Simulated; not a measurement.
Results of a calculation; reference values are marked as such.
Md76+, 25 electrons, occupied as [Ar] 3d7.

Code: a radial shooting solver on a logarithmic mesh with Libxc functionals. Model: non-relativistic Kohn-Sham, PBE, spin-polarised, spherical densities, point nucleus; open shells are filled with parallel spins first (spin-orbit coupling, left out, can overturn this in heavy ions); relativity is left out, which matters for an element this heavy.

Energy parts (eV):
| part | energy |
|---|---|
| total | -705060.59 |
| kinetic | 705022.72 |
| electron-nucleus | -1487445.49 |
| Hartree | 85119.70 |
| exchange-correlation | -7757.53 |

Orbitals (lengths in bohr, moments of r in powers of bohr; <r^-3> diverges for s and p1/2; r(max) is where P^2 peaks; r(90%) holds 90 % of the orbital's charge):
[
 {"orbital": "1s up", "occ.": "1", "eigenvalue (eV)": "-127681.5", "r(90%)": "0.0266", "<r^-3>": "-", "<r^2>": "0.0002989", "r(max)": "0.009938"},
 {"orbital": "1s down", "occ.": "1", "eigenvalue (eV)": "-127681.2", "r(90%)": "0.0266", "<r^-3>": "-", "<r^2>": "0.0002989", "r(max)": "0.009938"},
 {"orbital": "2s up", "occ.": "1", "eigenvalue (eV)": "-27144.59", "r(90%)": "0.0949", "<r^-3>": "-", "<r^2>": "0.004513", "r(max)": "0.05351"},
 {"orbital": "2s down", "occ.": "1", "eigenvalue (eV)": "-27121.34", "r(90%)": "0.0949", "<r^-3>": "-", "<r^2>": "0.004510", "r(max)": "0.05349"},
 {"orbital": "2p up", "occ.": "3", "eigenvalue (eV)": "-26549.43", "r(90%)": "0.0842", "<r^-3>": "37970", "<r^2>": "0.003303", "r(max)": "0.04136"},
 {"orbital": "2p down", "occ.": "3", "eigenvalue (eV)": "-26532.65", "r(90%)": "0.0841", "<r^-3>": "38020", "<r^2>": "0.003299", "r(max)": "0.04134"},
 {"orbital": "3s up", "occ.": "1", "eigenvalue (eV)": "-10684.81", "r(90%)": "0.214", "<r^-3>": "-", "<r^2>": "0.02499", "r(max)": "0.1408"},
 {"orbital": "3s down", "occ.": "1", "eigenvalue (eV)": "-10666.40", "r(90%)": "0.215", "<r^-3>": "-", "<r^2>": "0.02503", "r(max)": "0.1409"},
 {"orbital": "3p up", "occ.": "3", "eigenvalue (eV)": "-10418.66", "r(90%)": "0.206", "<r^-3>": "9573", "<r^2>": "0.02250", "r(max)": "0.1314"},
 {"orbital": "3p down", "occ.": "3", "eigenvalue (eV)": "-10398.19", "r(90%)": "0.207", "<r^-3>": "9538", "<r^2>": "0.02255", "r(max)": "0.1314"},
 {"orbital": "3d up", "occ.": "5", "eigenvalue (eV)": "-9954.692", "r(90%)": "0.183", "<r^-3>": "1764", "<r^2>": "0.01660", "r(max)": "0.1013"},
 {"orbital": "3d down", "occ.": "2", "eigenvalue (eV)": "-9926.926", "r(90%)": "0.183", "<r^-3>": "1761", "<r^2>": "0.01665", "r(max)": "0.1014"},
 {"orbital": "4s up", "occ.": "0", "eigenvalue (eV)": "-5668.552", "r(90%)": "0.387", "<r^-3>": "-", "<r^2>": "0.08557", "r(max)": "0.2788"},
 {"orbital": "4s down", "occ.": "0", "eigenvalue (eV)": "-5662.198", "r(90%)": "0.388", "<r^-3>": "-", "<r^2>": "0.08572", "r(max)": "0.2790"},
 {"orbital": "4p up", "occ.": "0", "eigenvalue (eV)": "-5547.460", "r(90%)": "0.382", "<r^-3>": "3635", "<r^2>": "0.08214", "r(max)": "0.2719"},
 {"orbital": "4p down", "occ.": "0", "eigenvalue (eV)": "-5540.542", "r(90%)": "0.382", "<r^-3>": "3625", "<r^2>": "0.08231", "r(max)": "0.2722"}
]

The highest occupied level is 3d down at -9926.9 eV. Summed over all electrons, <r^2> = 0.3309 bohr^2, which gives a Langevin (diamagnetic) susceptibility term of -0.262 x 10^-6 cm^3/mol. The spin density at the nucleus is -16.69 e/bohr^3 (1s -3.58, 2s -43.38, 3s 30.27). The density falls to 0.001 e/bohr^3 at r = 0.46 bohr. Virial ratio -V/T = 2.00005.

Run time: the run behind this took 0.11 s of wall time on one thread (processor not recorded).
